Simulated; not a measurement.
The gradient vanishes at this geometry of [Mo(O)2(OH)]+.

```xyz
5

Mo     0.4358    -0.0558     0.5144
O      1.8601    -0.8902    -0.2645
O     -0.4173    -1.1940     1.3647
O     -0.5113     1.0216    -0.5813
H     -1.3673     1.1184    -1.0333
```
Charge +1, spin multiplicity 3.

### Question
Minimum or saddle, according to r2SCAN/def2-TZVP with def2 ECPs, unrestricted?

### Answer
Minimum. Harmonic wavenumbers (cm⁻¹): 145, 191, 231, 363, 575, 635, 829, 1030, 3712. At this level the state lies 47.1 kcal/mol above the end found at multiplicity 1. At this point <S²> = 2.01. Spin–orbit coupling is left out, which matters for heavy atoms.
